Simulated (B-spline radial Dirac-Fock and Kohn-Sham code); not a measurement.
**X-ray scattering factor of Po⁴⁹⁺**

System: Po⁴⁹⁺, configuration [Ar] 3d10 4s2 4p5.

Level of theory: Dirac-Fock densities; a radial B-spline solver. f₀ is the Fourier transform of the spherical electron density, S the Waller-Hartree incoherent function, and s = sin θ/λ.

| s (Å⁻¹) | f₀ | S |
| --- | --- | --- |
| 0 | 35.000 | 0.000 |
| 0.05 | 34.973 | 0.027 |
| 0.1 | 34.891 | 0.109 |
| 0.15 | 34.756 | 0.245 |
| 0.2 | 34.569 | 0.431 |
| 0.25 | 34.331 | 0.665 |
| 0.3 | 34.044 | 0.945 |
| 0.35 | 33.711 | 1.265 |
| 0.4 | 33.334 | 1.621 |
| 0.45 | 32.917 | 2.009 |
| 0.5 | 32.463 | 2.424 |
| 0.6 | 31.456 | 3.317 |
| 0.7 | 30.344 | 4.265 |
| 0.8 | 29.156 | 5.239 |
| 0.9 | 27.922 | 6.215 |
| 1 | 26.669 | 7.177 |
| 1.1 | 25.421 | 8.115 |
| 1.2 | 24.199 | 9.022 |
| 1.4 | 21.888 | 10.732 |
| 1.6 | 19.812 | 12.297 |
| 1.8 | 17.990 | 13.715 |
| 2 | 16.400 | 14.994 |
| 2.5 | 13.180 | 17.708 |
| 3 | 10.651 | 19.984 |
| 3.5 | 8.639 | 21.973 |
| 4 | 7.141 | 23.702 |
| 5 | 5.434 | 26.445 |
| 6 | 4.619 | 28.407 |

f₀ starts at the number of electrons, 35, and has fallen to half at s ≈ 1.86 Å⁻¹. The sum of ⟨r²⟩ over the electrons is 1.479 bohr².

Values without a named source are computed, but for edge energies of neutral atoms, which are taken from tables.
